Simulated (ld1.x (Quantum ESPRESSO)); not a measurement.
# Building the PAW potential for N (Z = 7) (PBE, scalar-relativistic).

ld1.x (Quantum ESPRESSO) 7.5 was run on this input:

```
&input
   title='N', zed=7., rel=1, dft='PBE', iswitch=3,
   config='[He] 2s2 2p2.5',
   nld=2, rlderiv=2.70, eminld=-4.0, emaxld=5.0, deld=0.02
 /
 &inputp
   pseudotype=3, lpaw=.true., tm=.true., lloc=-1, rcloc=2.25,
   nlcc=.true., rcore=0.80,
   which_augfun='BESSEL', rmatch_augfun=0.75,
   file_pseudopw='N.UPF', file_wfcaegen='ae.wfc', file_wfcncgen='nc.wfc', file_beta='beta', file_chi='chi', file_wfcusgen='us.wfc'
 /
4
2S  1  0   2.00   0.00  0.95  1.00  0.0
2S  1  0   0.00   2.50  0.95  1.00  0.0
2P  2  1   2.50   0.00  1.85  2.50  0.0
2P  2  1   0.00   3.00  1.85  2.50  0.0
 &test
   configts(1)='2s2 2p2.5'
 /
```

Command:

```bash
ld1.x < N.in > N.out
```

The program printed (shortened: banner, matrices, multipoles, cross overlaps and the repeated all-electron block are left out):

```
Program LD1 v.7.5
     --------------------------- All-electron run ----------------------------

     N
     scalar relativistic calculation

     atomic number is  7.00
     dft =PBE   lsd =0 sic =0 latt =0  beta=0.20 tr2=1.0E-14
     Exchange-correlation= PBE
                           (   1   4   3   4   0   0   0)
     mesh =1085 r(mesh) =  99.89202 a.u. xmin = -7.00 dx = 0.01250
     1 Ry =  13.60569312 eV, c = 137.03599908

     n l     nl                  e(Ry)          e(Ha)          e(eV)
     1 0     1S 1( 2.00)       -28.8485       -14.4243      -392.5041
     2 0     2S 1( 2.00)        -1.8463        -0.9232       -25.1208
     2 1     2P 1( 2.50)        -0.9881        -0.4941       -13.4438

     final scf error:  3.2E-15 reached in  19 iterations

     Etot =    -108.532115 Ry,     -54.266058 Ha,   -1476.654655 eV

     Ekin =     108.336262 Ry,      54.168131 Ha,    1473.989936 eV
     Encl =    -252.356363 Ry,    -126.178182 Ha,   -3433.483233 eV
     Eh   =      48.269195 Ry,      24.134597 Ha,     656.735848 eV
     Exc  =     -12.781209 Ry,      -6.390604 Ha,    -173.897206 eV

     normalization and overlap integrals

     s(1S/1S) =  1.000000  <r> =   0.2297  <r2> =    0.0714  r(max) =   0.1483
     s(2S/2S) =  1.000000  <r> =   1.2828  <r2> =    1.9833  r(max) =   1.0041
     s(2P/2P) =  1.000000  <r> =   1.3670  <r2> =    2.4102  r(max) =   0.9433

     ------------------------ End of All-electron run ------------------------

     --------------------- Generating PAW atomic setup --------------------

      Generating local potential from pseudized AE potential:
      Matching radius rcloc =   2.2500

      Local pseudo, rcloc= 2.235 Estimated cut-off energy=     4.74 Ry

      Computing core charge for nlcc:

       r > 0.80 : true rho core
       r < 0.80 : rho core = a sin(br)/r    a=   0.20  b=   3.51

      Integrated core pseudo-charge :   0.05
      Wfc-us  2S rcutus= 1.004  Estimated cut-off energy=    44.07 Ry
      Wfc-us  2S rcutus= 1.004  Estimated cut-off energy=    53.57 Ry
      Wfc-us  2P rcutus= 2.470  Estimated cut-off energy=    13.49 Ry
      Wfc-us  2P rcutus= 2.470  Estimated cut-off energy=    15.37 Ry

     Required augmentation: BESSEL   radius:    0.750000
     Suggested rho cutoff for augmentation:  96.04 Ry

     Estimated PAW energy =  -27.233593 Ryd

     ------------------- End of pseudopotential generation -------------------

     Computing logarithmic derivative in   2.71247
     Computing logarithmic derivative in   2.71247
     Computing the partial wave expansion
     R is outside the sphere for l=    0 j= 0.00
     R is outside the sphere for l=    0 j= 0.00
     R is outside the sphere for l=    1 j= 0.00
     R is outside the sphere for l=    1 j= 0.00

     ---------------------- Testing the pseudopotential ----------------------

     N
     scalar relativistic calculation

     atomic number is  7.00   valence charge is  5.00
     dft = SLA  PW   PBX  PBC   lsd =0 sic =0 latt =0  beta=0.20 tr2=1.0E-14
     mesh =1085 r(mesh) =  99.89202 xmin = -7.00 dx = 0.01250

     n l     nl             e AE (Ry)        e PS (Ry)    De AE-PS (Ry)
     1 0     2S   1( 2.00)       -1.84634       -1.84634       -0.00000
     2 1     2P   1( 2.50)       -0.98810       -0.98810       -0.00000

     eps = 5.6E-17  iter =  4

     Etot =    -108.532115 Ry,     -54.266058 Ha,   -1476.654655 eV
     Etotps =   -27.233592 Ry,     -13.616796 Ha,    -370.531900 eV

     Ekin =      20.095572 Ry,      10.047786 Ha,     273.414184 eV
     Encl =     -48.537810 Ry,     -24.268905 Ha,    -660.390551 eV
     Ehrt =      13.989856 Ry,       6.994928 Ha,     190.341682 eV
     Ecxc =     -12.781210 Ry,      -6.390605 Ha,    -173.897216 eV
     (Ecc =      -0.030725 Ry,      -0.015363 Ha,      -0.418042 eV)

     ---------------------- End of pseudopotential test ----------------------
```

The ghost test of this file was not conclusive. Its overlap operator is not positive definite in a basis up to 400 Ry (lowest eigenvalue s -0.26), so the file is unfit for use: the generalised eigenproblem breaks down once the basis is large enough, and its test numbers describe a broken file.

Generation and configuration tests took about 1 s on one core of a shared server CPU.

Transferability test of the new file with ld1.x, input:

```
&input
   title='N', zed=7., rel=1, dft='PBE', iswitch=2,
   config='[He] 2s2 2p2.5'
 /
 &test
   file_pseudo='N.UPF', nconf=8,
   configts(1)='2s2 2p2.5',
   configts(2)='2s2 2p3',
   configts(3)='2s2 2p2',
   configts(4)='2s2 2p1',
   configts(5)='2s1 2p3',
   configts(6)='2s2 2p0',
   configts(7)='2s1 2p4',
   configts(8)='2s1 2p0'
 /
```

```bash
ld1.x < N.test.in > N.test.out
```

Pseudopotential blocks of its output, shortened (energy terms left out):

```
     ---------------------- Testing the pseudopotential ----------------------

     n l     nl             e AE (Ry)        e PS (Ry)    De AE-PS (Ry)
     1 0     2S   1( 2.00)       -1.84634       -1.84634       -0.00000
     2 1     2P   1( 2.50)       -0.98810       -0.98810       -0.00000

     eps = 5.5E-17  iter =  4

     Etot =    -108.532115 Ry,     -54.266058 Ha,   -1476.654655 eV
     Etotps =   -27.233592 Ry,     -13.616796 Ha,    -370.531900 eV

     ---------------------- End of pseudopotential test ----------------------

          ---------------------- Testing the pseudopotential ----------------------

     n l     nl             e AE (Ry)        e PS (Ry)    De AE-PS (Ry)
     1 0     2S   1( 2.00)       -1.36581       -1.36308       -0.00273
     2 1     2P   1( 3.00)       -0.52111       -0.52438        0.00328

     eps = 9.6E-15  iter = 19

     Etot =    -108.906480 Ry,     -54.453240 Ha,   -1481.748142 eV
     Etotps =   -27.608931 Ry,     -13.804465 Ha,    -375.638638 eV
     dEtot_ae =      -0.374364 Ry
     dEtot_ps =      -0.375338 Ry,   Delta E=       0.000974 Ry

     ---------------------- End of pseudopotential test ----------------------

          ---------------------- Testing the pseudopotential ----------------------

     n l     nl             e AE (Ry)        e PS (Ry)    De AE-PS (Ry)
     1 0     2S   1( 2.00)       -2.38592       -2.38915        0.00322
     2 1     2P   1( 2.00)       -1.52057       -1.51360       -0.00697  !

     eps = 5.7E-15  iter = 14

     Etot =    -107.907526 Ry,     -53.953763 Ha,   -1468.156687 eV
     Etotps =   -26.610574 Ry,     -13.305287 Ha,    -362.055302 eV
     dEtot_ae =       0.624589 Ry
     dEtot_ps =       0.623018 Ry,   Delta E=       0.001571 Ry

     ---------------------- End of pseudopotential test ----------------------

          ---------------------- Testing the pseudopotential ----------------------

     n l     nl             e AE (Ry)        e PS (Ry)    De AE-PS (Ry)
     1 0     2S   1( 2.00)       -3.61318       -3.63063        0.01745  !
     2 1     2P   1( 1.00)       -2.75706       -2.72329       -0.03377  !

     eps = 2.2E-15  iter = 19

     Etot =    -105.786813 Ry,     -52.893407 Ha,   -1439.302915 eV
     Etotps =   -24.508498 Ry,     -12.254249 Ha,    -333.455096 eV
     dEtot_ae =       2.745302 Ry
     dEtot_ps =       2.725095 Ry,   Delta E=       0.020207 Ry

     ---------------------- End of pseudopotential test ----------------------

          ---------------------- Testing the pseudopotential ----------------------

     n l     nl             e AE (Ry)        e PS (Ry)    De AE-PS (Ry)
     1 0     2S   1( 1.00)       -2.39419       -2.39071       -0.00348
     2 1     2P   1( 3.00)       -1.52782       -1.53476        0.00694  !

     eps = 8.5E-15  iter = 18

     Etot =    -107.041641 Ry,     -53.520820 Ha,   -1456.375713 eV
     Etotps =   -25.748289 Ry,     -12.874145 Ha,    -350.323323 eV
     dEtot_ae =       1.490475 Ry
     dEtot_ps =       1.485303 Ry,   Delta E=       0.005172 Ry

     ---------------------- End of pseudopotential test ----------------------
```

The test run then stopped with an error in new_paw_hamiltonian: “negative rho”.
